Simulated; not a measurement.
`O[AsH][GeH3]` + `CBF` → `FB[CH2][GeH3]` + `O[AsH2]`  (formal exchange of groups at a Ge–As bond)

Program: an electronic-structure code. Geometries: PBE0-D4/def2-TZVP. ΔE: electronic, gas phase. CCSD(T)/CBS adds triple-zeta CCSD(T) − MP2 to the extrapolated MP2 energy (def2 sets, frozen cores). This one scheme is used for every species. DFT in def2-TZVPP. HSE06 is defined as in plane-wave codes. For As, Ge outer-core shells are correlated without core-valence functions, which leaves a few kJ/mol of doubt a bond. Scalar relativity is left out up to krypton. Each species was taken in one conformer, which may not be the lowest.

Problem. Is it downhill or uphill in electronic energy at CCSD(T)/CBS, and by how much? (An estimate is asked.)

Solution. The calculation gave: Uphill: ΔE = +0.34 eV.

Problem. What do these levels give: revPBE-D4, B97M-V, HSE06-D4, CAM-B3LYP-D4, ωB97X-V, BLYP, BHLYP, CAM-B3LYP, MP2/def2-SVP, CCSD/def2-TZVPP, MP2/def2-QZVPP, CCSD/CBS(def2)? (Estimate.)

Solution. The calculation gave: revPBE-D4 0.44, B97M-V 0.37, HSE06-D4 0.43, CAM-B3LYP-D4 0.40, ωB97X-V 0.37, BLYP 0.47, BHLYP 0.41, CAM-B3LYP 0.40, MP2/def2-SVP 0.31, CCSD/def2-TZVPP 0.33, MP2/def2-QZVPP 0.33, CCSD/CBS(def2) 0.35 eV.

Problem. What do rigid-rotor, harmonic-oscillator terms from PBE0-D4/def2-TZVP frequencies (298.15 K, 1 bar) make of the CCSD(T)/CBS value? (Estimate.)

Solution. Computed: ΔZPE = -0.03 eV, ΔH = +0.30 eV, ΔS = -12 J/(mol·K), ΔG = +0.33 eV.

Largest T1 diagnostic among the species: 0.012.

In def2-TZVPP, CCSD(T) changes the Hartree–Fock value by −0.04 eV (the triples alone add −0.00 eV) and MP2 changes it by −0.04 eV. From BLYP to BHLYP (50 % exact exchange), in def2-TZVPP and without D4, ΔE moves by −0.06 eV. Leaving LDA and LC-ωPBE aside and taking each functional with its dispersion term where it has one, the values, not all of them listed here, spread over 0.10 eV, from B97M-V to BLYP-D4. LDA lies −0.04 eV from PBE without D4.

Wall times of runs on species here (5 to 10 atoms): revPBE-D4/def2-TZVPP single point (4 runs), 0.9 to 2.6 s each; PBE0-D4/def2-TZVPP single point (4 runs), 1.1 to 3.7 s each; B3LYP-D4/def2-TZVPP single point (4 runs), 1.5 to 5.5 s each; wB97X-V/def2-TZVPP single point (4 runs), 3 to 8 s each; MP2/def2-QZVPP single point (3 runs), 6.5 to 25 s each; PBE0-D4/def2-TZVP vibrational analysis (4 runs), 28 s to 2.4 min each. They ran on 2 to 4 threads of various AMD EPYC and Arm Neoverse processors (where recorded). Some hosts were shared with other jobs. The program was a development build.
